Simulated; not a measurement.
Results at the PBE0-D4/def2-TZVP geometry: HOMO–LUMO gap (ωB97M-V/def2-TZVPP) 10.13 eV; size of the dipole moment (ωB97M-V/def2-TZVPP) 1.94 D; HOMO energy (PBE/def2-TZVPP) -6.16 eV.

**Question.** Which molecule gave them?
A. `C/C=C1\CB1F`
B. `CC1=CB(F)C1`
C. `C=C=C(F)BC`
D. `FC1COC1`

**Answer.** A. The others give `FC1COC1`: 12.89, 1.11, -5.99; `C=C=C(F)BC`: 10.21, 1.60, -6.54; `CC1=CB(F)C1`: 11.16, 2.42, -6.58.

Wall-clock times of runs on species here: PBE0-D4/def2-TZVP relaxation (4 runs), 18 to 42 s each. They ran on 4 threads of various AMD EPYC and Arm Neoverse processors. Shared hosts; development build.
